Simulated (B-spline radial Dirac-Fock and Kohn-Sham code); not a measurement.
**Scattering functions of Np³⁵⁺**

System: the Np³⁵⁺ ion, configuration [Kr] 4d10 4f12.

Level of theory: Dirac-Fock densities; a B-spline atomic structure program. f₀ is the Fourier transform of the spherical electron density, S the Waller-Hartree incoherent function, and s = sin θ/λ.

```
s (Å⁻¹)      f₀       S
      0  58.000   0.000
   0.05  57.923   0.054
    0.1  57.694   0.216
   0.15  57.315   0.483
    0.2  56.790   0.850
   0.25  56.126   1.312
    0.3  55.330   1.863
   0.35  54.410   2.492
    0.4  53.377   3.193
   0.45  52.241   3.955
    0.5  51.015   4.769
    0.6  48.340   6.515
    0.7  45.451   8.359
    0.8  42.450  10.238
    0.9  39.428  12.105
      1  36.468  13.925
    1.1  33.636  15.677
    1.2  30.983  17.351
    1.4  26.342  20.459
    1.6  22.657  23.285
    1.8  19.862  25.883
      2  17.796  28.292
    2.5  14.584  33.569
      3  12.476  37.755
    3.5  10.595  40.949
      4   8.894  43.402
      5   6.459  46.958
      6   5.213  49.446
```

f₀ starts at the number of electrons, 58, and has fallen to half at s ≈ 1.29 Å⁻¹. The sum of ⟨r²⟩ over the electrons is 4.167 bohr².

Values without a named source are computed, but for edge energies of neutral atoms, which are taken from tables.
